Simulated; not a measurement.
The multiplicity was assumed; other spin states weren't computed.

Species: decamethylcobaltocene (charge 0, multiplicity 2).

Level of theory: PBE-D3(BJ)/def2-SVP. No frequencies were computed at this level.

Input:
```yaml
crystal:
  periodic: [false, false, false]
  atoms:
    - { symbol: Co, position_ang: [0.00063, -0.000019, 0.0] }
    - { symbol: C, position_ang: [0.952011, 0.745206, 1.771903] }
    - { symbol: C, position_ang: [2.162668, 1.60026, 1.9762] }
    - { symbol: H, position_ang: [2.410875, 1.64217, 3.038844] }
    - { symbol: H, position_ang: [1.988968, 2.615848, 1.628257] }
    - { symbol: H, position_ang: [3.022488, 1.195831, 1.446809] }
    - { symbol: C, position_ang: [-0.388815, 1.171211, 1.759961] }
    - { symbol: C, position_ang: [-0.888323, 2.569834, 1.940637] }
    - { symbol: H, position_ang: [-1.086945, 2.758619, 2.997724] }
    - { symbol: H, position_ang: [-1.813642, 2.729569, 1.391714] }
    - { symbol: H, position_ang: [-0.154322, 3.295675, 1.598507] }
    - { symbol: C, position_ang: [-1.220908, -0.004861, 1.690705] }
    - { symbol: C, position_ang: [-2.710921, 0.000397, 1.841186] }
    - { symbol: H, position_ang: [-3.150495, -0.902616, 1.423667] }
    - { symbol: H, position_ang: [-3.152617, 0.862327, 1.346315] }
    - { symbol: H, position_ang: [-2.97329, 0.047443, 2.899956] }
    - { symbol: C, position_ang: [-0.386853, -1.154108, 1.785542] }
    - { symbol: C, position_ang: [-0.84051, -2.565976, 1.982131] }
    - { symbol: H, position_ang: [-1.805468, -2.737729, 1.510565] }
    - { symbol: H, position_ang: [-0.943138, -2.777414, 3.048767] }
    - { symbol: H, position_ang: [-0.123449, -3.270054, 1.566331] }
    - { symbol: C, position_ang: [0.956742, -0.697948, 1.72418] }
    - { symbol: C, position_ang: [2.175453, -1.547501, 1.912602] }
    - { symbol: H, position_ang: [2.02495, -2.545284, 1.506711] }
    - { symbol: H, position_ang: [2.395592, -1.643709, 2.977704] }
    - { symbol: H, position_ang: [3.042281, -1.103413, 1.428609] }
    - { symbol: C, position_ang: [0.39865, 1.150555, -1.785658] }
    - { symbol: C, position_ang: [0.869302, 2.556849, -1.982313] }
    - { symbol: H, position_ang: [1.824904, 2.723927, -1.490225] }
    - { symbol: H, position_ang: [0.149296, 3.270144, -1.588065] }
    - { symbol: H, position_ang: [0.998224, 2.759174, -3.047878] }
    - { symbol: C, position_ang: [-0.949308, 0.708755, -1.723843] }
    - { symbol: C, position_ang: [-2.160077, 1.570011, -1.910395] }
    - { symbol: H, position_ang: [-3.029719, 1.135353, -1.422873] }
    - { symbol: H, position_ang: [-2.38265, 1.666228, -2.974985] }
    - { symbol: H, position_ang: [-1.998734, 2.567031, -1.506801] }
    - { symbol: C, position_ang: [-0.959483, -0.734612, -1.770243] }
    - { symbol: C, position_ang: [-2.179173, -1.577165, -1.972751] }
    - { symbol: H, position_ang: [-2.428932, -1.617126, -3.035101] }
    - { symbol: H, position_ang: [-3.03419, -1.163622, -1.442644] }
    - { symbol: H, position_ang: [-2.015492, -2.594285, -1.624409] }
    - { symbol: C, position_ang: [0.376787, -1.174913, -1.761311] }
    - { symbol: C, position_ang: [0.860754, -2.578748, -1.94375] }
    - { symbol: H, position_ang: [1.04773, -2.771489, -3.002262] }
    - { symbol: H, position_ang: [0.122801, -3.296764, -1.593601] }
    - { symbol: H, position_ang: [1.789472, -2.746492, -1.403054] }
    - { symbol: C, position_ang: [1.220827, -0.00778, -1.691292] }
    - { symbol: C, position_ang: [2.710534, -0.027425, -1.8436] }
    - { symbol: H, position_ang: [3.14502, -0.892004, -1.346961] }
    - { symbol: H, position_ang: [3.158817, 0.872727, -1.429227] }
    - { symbol: H, position_ang: [2.970965, -0.079703, -2.902604] }
basis:
  gaussian: { orbitals: def2-svp }
hamiltonian:
  xc: pbe
  dispersion: d3bj
relax:
  max_steps: 150
  f_tol: 0.02
scf:
  lower_state_search: light
magnetization:
  spin_polarized: true
  initial_magnetization: 1
```

Output:

```
Functional definition: PBE
5286 factors; their error is unknown
mean field evaluation 1: about -58757.1810 eV, gradient 9.5e1 eV
mean field evaluation 2: about -58324.2335 eV, gradient 3.2e2 eV
mean field evaluation 4: about -58796.0845 eV, gradient 4.6e1 eV
mean field evaluation 8: about -58804.4617 eV, gradient 8.1e0 eV
mean field evaluation 16: about -58804.3974 eV, gradient 3.6e-1 eV
mean field evaluation 32: about -58804.3980 eV, gradient 3.1e-5 eV
mean field evaluation 64: about -58804.0483 eV, gradient 1.6e0 eV
mean field -58804.39797444 eV, -2161.0217665080 hartree, gradient 7.6e-6 eV, S^2 0.759652; 5 other end points of the search recorded, 0 dependent functions left out
reference -58804.39803788 eV, -2161.0217688395 hartree; 89, 88 occupied and 372, 373 virtual orbitals, 5286 factors
relax step   1: F+E_penalty+E_count = -58806.27680192 eV  Δ(F+E_penalty+E_count) = +0.000e0 eV  max|allowed force component| = 7.579e-1 eV/Å  Δτ_max = 0.0000 Å  (178 SCF iters, accepted)
these checks for a lower state are left out or cut short: starts, cluster_reference, orbital_swaps, neighbouring_geometries, increment
5286 factors; their error is unknown
mean field -58804.78067639 eV, -2161.0358305454 hartree, gradient 2.5e-5 eV, S^2 0.759243; 0 other end points of the search recorded, 0 dependent functions left out
reference -58804.78074031 eV, -2161.0358328944 hartree; 89, 88 occupied and 372, 373 virtual orbitals, 5286 factors
relax step   2: F+E_penalty+E_count = -58806.68964302 eV  Δ(F+E_penalty+E_count) = -4.128e-1 eV  max|allowed force component| = 3.502e-1 eV/Å  Δτ_max = 0.1502 Å  (47 SCF iters, accepted)
these checks for a lower state are left out or cut short: starts, cluster_reference, orbital_swaps, neighbouring_geometries, increment
5286 factors; their error is unknown
mean field -58804.75807516 eV, -2161.0349999654 hartree, gradient 2.3e-5 eV, S^2 0.758179; 0 other end points of the search recorded, 0 dependent functions left out
reference -58804.75813926 eV, -2161.0350023212 hartree; 89, 88 occupied and 372, 373 virtual orbitals, 5286 factors
relax step   3: F+E_penalty+E_count = -58806.72901088 eV  Δ(F+E_penalty+E_count) = -3.937e-2 eV  max|allowed force component| = 1.706e-1 eV/Å  Δτ_max = 0.1378 Å  (48 SCF iters, accepted)
these checks for a lower state are left out or cut short: starts, cluster_reference, orbital_swaps, neighbouring_geometries, increment
5286 factors; their error is unknown
mean field -58804.80724264 eV, -2161.0368068371 hartree, gradient 1.4e-5 eV, S^2 0.758779; 0 other end points of the search recorded, 0 dependent functions left out
reference -58804.80730677 eV, -2161.0368091937 hartree; 89, 88 occupied and 372, 373 virtual orbitals, 5286 factors
relax step   4: F+E_penalty+E_count = -58806.75152448 eV  Δ(F+E_penalty+E_count) = -2.251e-2 eV  max|allowed force component| = 2.120e-2 eV/Å  Δτ_max = 0.0605 Å  (49 SCF iters, accepted)
these checks for a lower state are left out or cut short: starts, cluster_reference, orbital_swaps, neighbouring_geometries, increment
5286 factors; their error is unknown
mean field evaluation 96: about -58804.8065 eV, gradient 1.6e-5 eV
mean field -58804.80650961 eV, -2161.0367798987 hartree, gradient 1.6e-5 eV, S^2 0.758769; 0 other end points of the search recorded, 0 dependent functions left out
reference -58804.80657372 eV, -2161.0367822548 hartree; 89, 88 occupied and 372, 373 virtual orbitals, 5286 factors
relax step   5: F+E_penalty+E_count = -58806.75176840 eV  Δ(F+E_penalty+E_count) = -2.439e-4 eV  max|allowed force component| = 5.877e-3 eV/Å  Δτ_max = 0.0047 Å  (43 SCF iters, accepted)
5286 factors; their error is unknown
mean field -58804.80650961 eV, -2161.0367798987 hartree, gradient 1.6e-5 eV, S^2 0.758769; 4 other end points of the search recorded, 0 dependent functions left out
reference -58804.80657372 eV, -2161.0367822548 hartree; 89, 88 occupied and 372, 373 virtual orbitals, 5286 factors
Total energy: -58806.75183251 eV, -2161.1082691969 hartree
Atom 0 at     0.000005     0.000020    -0.000063 Å, force    -0.000747    -0.000264     0.000019 eV/Å
Atom 1 at     0.962964     0.751170     1.724868 Å, force    -0.000126     0.002659    -0.005447 eV/Å
Atom 2 at     2.180738     1.619646     1.801354 Å, force    -0.001751    -0.001185    -0.000593 eV/Å
Atom 3 at     2.538788     1.732816     2.849011 Å, force     0.000763     0.000114     0.000447 eV/Å
Atom 4 at     1.982846     2.637637     1.411009 Å, force     0.000272     0.000290     0.000343 eV/Å
Atom 5 at     3.023333     1.197837     1.217560 Å, force    -0.000806     0.000329     0.000219 eV/Å
Atom 6 at    -0.395423     1.183023     1.712404 Å, force     0.000659     0.001241    -0.005554 eV/Å
Atom 7 at    -0.889875     2.595583     1.766102 Å, force     0.000739    -0.001631    -0.000557 eV/Å
Atom 8 at    -1.130681     2.908280     2.806760 Å, force    -0.000173     0.000896     0.000329 eV/Å
Atom 9 at    -1.813397     2.730318     1.168076 Å, force     0.000615    -0.000337     0.000330 eV/Å
Atom 10 at    -0.135947     3.307946     1.376024 Å, force    -0.000176     0.000563     0.000006 eV/Å
Atom 11 at    -1.236875    -0.008812     1.658651 Å, force    -0.000219    -0.001653     0.001541 eV/Å
Atom 12 at    -2.734818    -0.007114     1.694203 Å, force     0.003768     0.000393     0.001187 eV/Å
Atom 13 at    -3.157774    -0.926764     1.243688 Å, force     0.000495     0.000245     0.000623 eV/Å
Atom 14 at    -3.158953     0.860379     1.150788 Å, force     0.000991    -0.000971     0.000449 eV/Å
Atom 15 at    -3.110956     0.048820     2.739624 Å, force    -0.002040     0.000200     0.000751 eV/Å
Atom 16 at    -0.393612    -1.174855     1.737336 Å, force     0.000507    -0.003271    -0.001547 eV/Å
Atom 17 at    -0.848498    -2.599988     1.799505 Å, force     0.000468     0.000847    -0.002532 eV/Å
Atom 18 at    -1.815252    -2.744084     1.276395 Å, force    -0.000093    -0.000420     0.000225 eV/Å
Atom 19 at    -0.991013    -2.947378     2.847593 Å, force    -0.000102    -0.000743    -0.000001 eV/Å
Atom 20 at    -0.114766    -3.284091     1.327896 Å, force    -0.000239    -0.000476    -0.000032 eV/Å
Atom 21 at     0.966540    -0.710026     1.690776 Å, force    -0.001721    -0.003170     0.002605 eV/Å
Atom 22 at     2.192620    -1.568187     1.762745 Å, force    -0.002658     0.002926     0.000809 eV/Å
Atom 23 at     2.019675    -2.570025     1.322203 Å, force    -0.000161     0.000266     0.000536 eV/Å
Atom 24 at     2.512832    -1.723699     2.816720 Å, force     0.001586    -0.001153     0.000734 eV/Å
Atom 25 at     3.048338    -1.109144     1.229171 Å, force    -0.001407    -0.000160     0.000553 eV/Å
Atom 26 at     0.405666     1.171124    -1.737246 Å, force     0.000568     0.003057     0.001445 eV/Å
Atom 27 at     0.877619     2.590753    -1.798547 Å, force    -0.000658    -0.000750     0.002615 eV/Å
Atom 28 at     1.836896     2.726716    -1.259649 Å, force     0.000315     0.000059    -0.000983 eV/Å
Atom 29 at     0.143689     3.285188    -1.342701 Å, force     0.000604     0.000549     0.000694 eV/Å
Atom 30 at     1.041932     2.931275    -2.845688 Å, force    -0.000722     0.001046     0.000040 eV/Å
Atom 31 at    -0.959087     0.721063    -1.691338 Å, force     0.001869     0.003457    -0.003077 eV/Å
Atom 32 at    -2.176369     1.591657    -1.762977 Å, force     0.002791    -0.002688    -0.000761 eV/Å
Atom 33 at    -3.034481     1.144736    -1.222867 Å, force     0.001330     0.000363    -0.000296 eV/Å
Atom 34 at    -2.499880     1.744464    -2.816335 Å, force    -0.001795     0.000807    -0.000753 eV/Å
Atom 35 at    -1.990967     2.594037    -1.328869 Å, force     0.000361    -0.000318    -0.000885 eV/Å
Atom 36 at    -0.970747    -0.740338    -1.724245 Å, force     0.000279    -0.001968     0.005877 eV/Å
Atom 37 at    -2.197720    -1.595808    -1.800364 Å, force     0.001565     0.001267     0.000384 eV/Å
Atom 38 at    -2.554409    -1.708796    -2.848492 Å, force    -0.000590    -0.000548    -0.000502 eV/Å
Atom 39 at    -3.036995    -1.162725    -1.220174 Å, force     0.000837    -0.000058    -0.000451 eV/Å
Atom 40 at    -2.011833    -2.614490    -1.405850 Å, force    -0.000468    -0.000290     0.000025 eV/Å
Atom 41 at     0.382920    -1.186934    -1.713434 Å, force    -0.000821    -0.001720     0.005317 eV/Å
Atom 42 at     0.861802    -2.604794    -1.767921 Å, force    -0.000813     0.001737     0.000688 eV/Å
Atom 43 at     1.096422    -2.920661    -2.809058 Å, force     0.000696    -0.000588    -0.000284 eV/Å
Atom 44 at     0.101223    -3.308808    -1.375635 Å, force     0.000005    -0.000402    -0.000497 eV/Å
Atom 45 at     1.785430    -2.749330    -1.172290 Å, force    -0.000808     0.000034     0.000064 eV/Å
Atom 46 at     1.236581    -0.004231    -1.658403 Å, force     0.000240     0.001335    -0.001160 eV/Å
Atom 47 at     2.734435    -0.021273    -1.694156 Å, force    -0.003811    -0.000705    -0.001192 eV/Å
Atom 48 at     3.149759    -0.894727    -1.153572 Å, force    -0.001163     0.000771    -0.000865 eV/Å
Atom 49 at     3.166907     0.892676    -1.241022 Å, force    -0.000302    -0.000377    -0.000163 eV/Å
Atom 50 at     3.109657    -0.077695    -2.739885 Å, force     0.002050     0.000397    -0.000721 eV/Å
Dipole moment:    -0.000119    -0.000026     0.000097 e Å
```

Cost: about 17 core-minutes (a rough figure).
